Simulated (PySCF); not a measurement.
Zn(Br)(Me) (CH3BrZn), SMILES [CH3][Zn][Br]. Heavy atoms are numbered as in [Zn:1]([Br:2])[CH3:3]. Hydrogens are named by the atom that carries them.

The structure is a stationary point at B3LYP-D3(BJ)/def2-SVP. The structure was generated by enumeration; whether it is a known compound was not checked.

Method: PBE/def2-TZVPD (PySCF).

ESP charges are fitted to the potential on shells at 1.4 to 2.0 van der Waals radii. Atomic charges (e), one atom of each kind:

```json
[
 {"atom": "Zn1", "meta-Löwdin": "(withheld)", "ESP fit": "0.52", "IAO": "1.16"},
 {"atom": "Br2", "meta-Löwdin": "(withheld)", "ESP fit": "-0.34", "IAO": "-0.69"},
 {"atom": "C3 (CH3)", "meta-Löwdin": "(withheld)", "ESP fit": "-0.57", "IAO": "-0.95"},
 {"atom": "H on C3", "meta-Löwdin": "(withheld)", "ESP fit": "0.13", "IAO": "0.16"}
]
```

Problem. What belongs in the gaps? (An estimate is asked for; the answer gives what the named calculation found.)

Solution. 
- Zn1, meta-Löwdin: 1.06
- Br2, meta-Löwdin: -0.64
- C3 (CH3), meta-Löwdin: -0.80
- H on C3, meta-Löwdin: 0.13
